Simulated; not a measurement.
Results of a calculation; reference values are marked as such.
Question: These are the eigenvalues of the occupied orbitals of an atom or ion with whole-number occupations (eV). Code: a radial shooting solver on a logarithmic mesh with Libxc functionals. Model: Dirac Kohn-Sham, relativistic LDA (MacDonald-Vosko exchange, VWN5 correlation), spin-unpolarised, spherical densities, finite nucleus; Fermi nuclear charge, rms radius of each element as measured or else 0.836 A^(1/3) + 0.57 fm.

1s1/2: -112679.5
2s1/2: -26032.94
2p1/2: -25421.29
2p3/2: -22150.91
3s1/2: -10470.59
3p1/2: -10246.01
3p3/2: -9359.856

Which element is it, and in what charge state? The configuration may be excited. Open shells, if any, fill j = l - 1/2 first.

Answer: Z = 89, actinium, charge +74: Ac74+ in [Ne] 3s2 3p3. The list shows which subshells hold electrons but not how many an open one holds; the 1s level, -4140.9 hartree, gives Z - s = 91.0 by -(Z - s)^2/2, which with screening and relativity narrows Z to a few neighbours, and the depths of the outer levels then fix element, charge and occupations together.

Run time: the run behind this took 0.05 s of wall time on one thread (processor not recorded).
